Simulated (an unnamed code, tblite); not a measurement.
Removing an electron: In(H2S)Me3 (C3H11InS). Total charge 0; singlet. Geometry: r2SCAN-D4/def2-SVP. The unnamed code, gas phase; energy differences of separate SCF runs; the oxidised species was run as a doublet alone.

```xyz
16

In   -0.189   -0.135    0.386
S     0.855   -0.049   -2.358
H     0.274    1.141   -2.629
H     2.014    0.542   -1.989
C     1.106   -1.780    1.009
H     0.875   -2.072    2.047
H     2.170   -1.497    0.971
H     0.953   -2.667    0.373
C    -2.248   -0.522   -0.234
H    -2.890   -0.663    0.652
H    -2.313   -1.439   -0.841
H    -2.662    0.318   -0.815
C     0.433    1.926    0.792
H    -0.062    2.641    0.115
H     1.524    2.048    0.699
H     0.159    2.207    1.823
```

In the def2 sets In takes a core potential; there is no spin–orbit coupling. The xTB rows come from tblite. Correlated methods freeze 12 core orbitals; core or outer-core shells of In are correlated, in sets that lack core-valence functions. The rows differ in basis, and correlated rows in double-zeta sets carry the largest basis error.

```csv
level,−HOMO (eV),vertical IE (eV),−LUMO (eV),HOMO–LUMO gap (eV),remarks
GFN2-xTB,9.88,12.51,6.26,3.62,–
HF/def2-SVP,–,7.89,–,–,spin-contaminated (⟨S²⟩ 0.86) (+1 doublet)
MP2/def2-SVP,–,8.72,–,–,spin-contaminated (⟨S²⟩ 0.86) (+1 doublet)
CCSD/def2-SVP,–,8.54,–,–,spin-contaminated (⟨S²⟩ 0.86) (+1 doublet)
```

Problem. Estimate the rows for GFN1-xTB, PBE0-D4/def2-TZVP, CCSD(T)/def2-SVP.

Solution. 
```json
{"level": "GFN1-xTB", "−HOMO (eV)": "10.26", "vertical IE (eV)": "12.79", "−LUMO (eV)": "5.17", "HOMO–LUMO gap (eV)": "5.09", "remarks": "–"}
{"level": "PBE0-D4/def2-TZVP", "−HOMO (eV)": "6.70", "vertical IE (eV)": "8.49", "−LUMO (eV)": "0.28", "HOMO–LUMO gap (eV)": "6.42", "remarks": "–"}
{"level": "CCSD(T)/def2-SVP", "−HOMO (eV)": "–", "vertical IE (eV)": "8.52", "−LUMO (eV)": "–", "HOMO–LUMO gap (eV)": "–", "remarks": "spin-contaminated (⟨S²⟩ 0.86) (+1 doublet)"}
```

Relaxing the oxidised species (r2SCAN-D4/def2-SVP) changes its energy by -0.96 eV at PBE0-D4/def2-TZVP, so the adiabatic ionisation energy to this nearest minimum is 7.53 eV.  Run but left out: PBE-D4/def2-TZVP, B97M-V/def2-TZVP (charge +1 doublet: an occupied level 0.12 to 0.27 eV above an empty one).  Raw xTB energy differences between charge states are shifted by several eV; the methods need an empirical correction for them.

Wall times with 16 atoms in the input: CCSD(T)/def2-SVP single point in the unnamed code (2 runs), 4.9 to 17 s each on one NVIDIA H100 GPU, with 2 threads; PBE0-D4/def2-TZVP single point in the unnamed code (3 runs), 7 to 33 s each on 2 threads. They ran on 2 threads of AMD EPYC 7R13, plus one NVIDIA H100 GPU for 2 of the runs. This isn't a like-for-like benchmark. The hosts and some GPUs were shared with other jobs. The unnamed code was a development build.
